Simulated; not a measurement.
Starting geometry of a relaxation: [CaH3]−, start shape: T-shaped.

```xyz
4

Ca    -0.5146     0.0000     0.0000
H     -0.5146     0.0000     2.0586
H     -0.5146     0.0000    -2.0586
H      1.5439     0.0000     0.0000
```
Charge -1, spin multiplicity 1.

What does the optimisation end at, by frozen-core CCSD(T)/def2-TZVPD, restricted as run?

After 7 energy evaluations the energy has fallen by 19.5 kcal/mol and the intended bonds are there, in a shape that is trigonal planar. The end point (D3h): minimum.

Final geometry:
Distances (Å): Ca1–H2 2.153, Ca1–H3 2.153, Ca1–H4 2.153; angles (°): H2–Ca1–H3 120.0, H2–Ca1–H4 120.0, H3–Ca1–H4 120.0.

Frozen core orbitals: 5, fewer than the noble-gas cores hold. Bonds are judged by distance (1.2 times the sum of covalent radii, 1.32 for bridging hydrogen, 1.5 where pieces are held stiffly; atoms across a flat four-ring of two O, N, S or halogen bridges, and doubly bridged s-block atoms, are not joined).
